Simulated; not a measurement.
Sg+, configuration [Rn] 5f14 6d3 7s2. Method: scalar-relativistic Kohn-Sham, PBE, spin-polarised, spherical densities, finite nucleus; open shells are filled with parallel spins first (spin-orbit coupling, left out, can overturn this in heavy ions); Fermi nuclear charge, rms radius 5.97 fm (estimated from 0.836 A^(1/3) + 0.57 fm); hard spherical wall at 4 bohr; computed with a radial shooting solver on a logarithmic mesh with Libxc functionals.

Unscreened Slater integrals over Kohn-Sham orbitals (hartree). They are taken over the spin-up orbitals. Empty in this configuration: 7p.

integral,value
"F0(6d,6d)",0.46524
"F2(6d,6d)",0.25668
"F4(6d,6d)",0.17367
"F0(6d,7s)",0.41700
"G2(6d,7s)",0.16831
"F0(6d,5f)",0.57025
"F2(6d,5f)",0.17019
"F4(6d,5f)",0.085057
"G1(6d,5f)",0.070816
"G3(6d,5f)",0.058408
"G5(6d,5f)",0.045549
"F0(6d,6p)",0.52850
"F2(6d,6p)",0.25875
"G1(6d,6p)",0.28707
"G3(6d,6p)",0.18033
"F0(6d,7p)",0.39546
"F2(6d,7p)",0.19028
"G1(6d,7p)",0.10274
"G3(6d,7p)",0.090764
"F0(7s,7s)",0.38955
"F0(7s,5f)",0.48028
"G3(7s,5f)",0.028927
"F0(7s,6p)",0.45182
"G1(7s,6p)",0.065396
"F0(7s,7p)",0.37322
"G1(7s,7p)",0.22393
"F0(5f,5f)",1.0460
"F2(5f,5f)",0.52527
"F4(5f,5f)",0.34643
"F6(5f,5f)",0.25586
"F0(5f,6p)",0.76089
"F2(5f,6p)",0.31304
"G2(5f,6p)",0.17317
"G4(5f,6p)",0.13247
"F0(5f,7p)",0.45988
"F2(5f,7p)",0.11002
"G2(5f,7p)",0.033385
"G4(5f,7p)",0.030329
"F0(6p,6p)",0.65269
"F2(6p,6p)",0.35678
"F0(6p,7p)",0.42858
"F2(6p,7p)",0.15491
"G0(6p,7p)",0.033603
"G2(6p,7p)",0.049334
"F0(7p,7p)",0.36172
"F2(7p,7p)",0.20655

Derived for the open shells (J is the average intra-shell exchange parameter used in DFT+U). 6d: Racah B = F2/49 - 5 F4/441 = 0.003269 hartree, C = 35 F4/441 = 0.01378 hartree, C/B = 4.22, F4/F2 = 0.677, J = (F2 + F4)/14 = 0.03074 hartree.

Cost: the calculation behind this took 0.26 s of wall time on one thread (processor not recorded).
